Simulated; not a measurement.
Cf XXXVIII, 61 electrons, occupied as [Kr] 4d10 4f14 5s1 (the NIST ground configuration). Calculated with a radial shooting solver on a logarithmic mesh with Libxc functionals: scalar-relativistic Kohn-Sham, exchange-only LDA, spin-polarised, spherical densities, point nucleus; open shells are filled with parallel spins first (spin-orbit coupling, left out, can overturn this in heavy ions).

Normalised radial functions P(r) = r R(r), r in bohr:

| r | 4d up |
|---|---|
| 0.0005831 | 0.0000 |
| 0.0008561 | 0.0001 |
| 0.001257 | 0.0002 |
| 0.001845 | 0.0004 |
| 0.002709 | 0.0011 |
| 0.004009 | 0.0031 |
| 0.005886 | 0.0085 |
| 0.008642 | 0.0226 |
| 0.01269 | 0.0582 |
| 0.01863 | 0.1428 |
| 0.02735 | 0.3229 |
| 0.04015 | 0.6437 |
| 0.05895 | 1.0528 |
| 0.08654 | 1.2244 |
| 0.1271 | 0.5933 |
| 0.1865 | -0.8890 |
| 0.2761 | -1.9849 |
| 0.4053 | -1.5311 |
| 0.595 | -0.4940 |
| 0.8736 | -0.0514 |
| 1.283 | -0.0011 |

4d up: eigenvalue -2071.8 eV, 1 radial node at r = 0.150 bohr, <r> = 0.317 bohr, 90 % of the charge inside 0.466 bohr.

The run behind this took 0.25 s of wall time on one thread (processor not recorded).
